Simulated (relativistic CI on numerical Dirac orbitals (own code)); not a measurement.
# Electric-dipole lines of At²⁵⁺

Method of calculation: Dirac-Coulomb-Breit CI, KLI orbitals optimised for each configuration, a model potential for QED, unscaled Slater integrals (own radial code, finite nucleus).

Configuration list (outside the closed core [Kr]): 4d10 4f14, 4d10 4f13 5s, 4d10 4f12 5s2, 4d10 4f13 5p, 4d10 4f12 5s 5p, 4d10 4f12 5p2, 4d10 4f12 5s 5d, 4d10 4f13 5d, 4d10 4f12 5p 5d, 4d9 4f13 5s2, 4d9 4f14 5s, 4d10 4f13 5f, 4d10 4f13 6s, 4d9 4f13 5s 5p, 4d10 4f12 5d2, 4d10 4f13 6p. Levels of other configurations are missing.

```tsv
λ vac (nm)	Lower	Upper	A (s⁻¹)	E lower (eV)	E upper (eV)
9.5055	4d10 4f13 5p 3D_3 [6]	4d10 4f13 5d 3D°_3 [116]	3.07e+11	128.577	259.011
9.6206	4d10 4f13 5p 3G_3 [8]	4d10 4f13 5d 3H°_4 [142]	4.05e+11	135.445	264.319
9.6414	4d10 4f13 5p 3G_4 [7]	4d10 4f13 5d 3H°_5 [112]	4.10e+11	129.255	257.850
9.6952	4d10 4f13 5p 3D_3 [6]	4d10 4f13 5d 3P°_2 [108]	3.60e+11	128.577	256.458
11.767	4d10 4f12 5s2 1I_6 [19]	4d10 4f12 5s 5p 1I°_6 [185]	3.12e+11	168.394	273.756
11.911	4d10 4f12 5s2 3H_5 [13]	4d10 4f12 5s 5p 3H°_5 [146]	2.76e+11	160.658	264.749
11.915	4d10 4f12 5s2 3H_6 [10]	4d10 4f12 5s 5p 3H°_6 [114]	2.81e+11	154.421	258.477
11.959	4d10 4f12 5s2 3H_4 [18]	4d10 4f12 5s 5p 3H°_4 [177]	2.73e+11	168.162	271.836
11.970	4d10 4f12 5s2 3F_3 [15]	4d10 4f12 5s 5p 3G°_4 [156]	1.64e+11	162.681	266.263
11.984	4d10 4f12 5s2 3F_4 [11]	4d10 4f12 5s 5p 3G°_5 [119]	2.39e+11	155.959	259.416
12.023	4d10 4f12 5s2 3H_4 [14]	4d10 4f12 5s 5p 1G°_4 [150]	1.71e+11	162.225	265.344
12.033	4d10 4f12 5s2 3H_4 [18]	4d10 4f12 5s 5p 1H°_5 [176]	2.28e+11	168.162	271.197
12.048	4d10 4f12 5s2 3H_4 [14]	4d10 4f12 5s 5p 3G°_5 [148]	2.58e+11	162.225	265.135
12.081	4d10 4f12 5s2 3H_5 [13]	4d10 4f12 5s 5p 3I°_6 [138]	2.04e+11	160.658	263.288
12.085	4d10 4f12 5s2 3F_4 [11]	4d10 4f12 5s 5p 3F°_4 [115]	2.15e+11	155.959	258.554
12.100	4d10 4f12 5s2 3H_6 [10]	4d10 4f12 5s 5p 3I°_7 [110]	2.68e+11	154.421	256.887
12.131	4d10 4f12 5s2 1I_6 [19]	4d10 4f12 5s 5p 1K°_7 [172]	2.61e+11	168.394	270.600
12.139	4d10 4f12 5s2 3F_4 [11]	4d10 4f12 5s 5p 3D°_3 [113]	1.64e+11	155.959	258.096
12.183	4d10 4f12 5s2 3H_5 [13]	4d10 4f12 5s 5p 3G°_4 [132]	1.93e+11	160.658	262.423
12.261	4d10 4f12 5s2 1I_6 [19]	4d10 4f12 5s 5p 1H°_5 [168]	1.59e+11	168.394	269.517
12.411	4d10 4f13 5s 3F°_4 [2]	4d10 4f13 5p 3F_4 [25]	1.07e+11	74.123	174.025
12.505	4d10 4f13 5s 3F°_3 [3]	4d10 4f13 5p 3F_4 [25]	6.77e+10	74.879	174.025
12.520	4d10 4f13 5s 1F°_3 [5]	4d10 4f13 5p 3F_3 [29]	1.01e+11	81.433	180.464
12.550	4d10 4f13 5s 3F°_2 [4]	4d10 4f13 5p 3F_2 [28]	1.34e+11	80.763	179.559
12.665	4d10 4f13 5s 3F°_3 [3]	4d10 4f13 5p 1F_3 [23]	1.32e+11	74.879	172.778
12.756	4d10 4f13 5s 3F°_4 [2]	4d10 4f13 5p 3G_5 [21]	1.70e+11	74.123	171.323
12.765	4d10 4f13 5s 1F°_3 [5]	4d10 4f13 5p 3G_4 [27]	1.66e+11	81.433	178.558
12.832	4d10 4f13 5s 3F°_3 [3]	4d10 4f13 5p 3D_2 [22]	1.54e+11	74.879	171.501
13.128	4d10 4f13 5p 3G_4 [27]	4d10 4f13 5d 3H°_5 [181]	1.94e+11	178.558	273.003
13.170	4d10 4f13 5p 3G_5 [21]	4d10 4f13 5d 3H°_6 [152]	2.18e+11	171.323	265.464
```

Terms are leading LS components. Brackets give the number of a level in order of energy, since labels repeat. The list gives strong lines, with weight on those to low levels, without lines whose two gauges differ by over a factor of 2.5, among the lowest 200 of 1948 levels, so that lines to higher ones, which can be the strongest, are missing. Levels whose partners in the same complex of configurations lie outside the list can be far off, and so can their lines. Rates are taken at the computed energies, electric ones in the length gauge.

At this charge transitions that keep the count of f electrons are usually good to a few per cent. Terms inside the open d or f shell come out 10 to 20 % too wide with unscaled integrals. Levels that differ in their count of f electrons can be misplaced by several ten thousand cm⁻¹, since the correlation energy of f electrons is missing or only estimated; rates across such gaps can be off by orders of magnitude.

**Question.** From the table, what is the radiative lifetime of 4d10 4f13 5p 3F_4?

**Answer.** The listed rates from this level add up to about 1.75e+11 s⁻¹, 99 % of its decay; with all channels τ = 5.66e-12 s.

LS names give the leading component of a level, which can be under half, so a name can repeat, a term be missing and a line seem to break the LS rules.

Timing: the calculation behind this took 1.4 s of wall time on one thread (processor not recorded).
